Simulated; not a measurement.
Po27+, 57 electrons, occupied as [Kr] 4d10 4f11. Calculated with a radial shooting solver on a logarithmic mesh with Libxc functionals: Dirac Kohn-Sham, exchange-only PBE, spin-unpolarised, spherical densities, finite nucleus; open shells fill j = l - 1/2 first; Fermi nuclear charge, rms radius 5.5628 fm.

Normalised radial functions P(r) = r R(r) (large component), r in bohr:

r	4f5/2
0.001308	0.0000
0.001936	0.0000
0.002865	0.0000
0.00424	0.0000
0.006225	0.0001
0.009213	0.0002
0.01363	0.0008
0.02018	0.0031
0.02986	0.0117
0.0442	0.0409
0.06541	0.1291
0.0968	0.3523
0.1433	0.7889
0.212	1.3604
0.3113	1.6800
0.4606	1.3776
0.6817	0.6545
1.009	0.1396
1.493	0.0086
2.21	0.0001

4f5/2: eigenvalue -919.81 eV, 0 radial nodes, <r> = 0.388 bohr, 90 % of the charge inside 0.596 bohr.

Time and hardware: the run behind this took 0.11 s of wall time on one thread (processor not recorded).
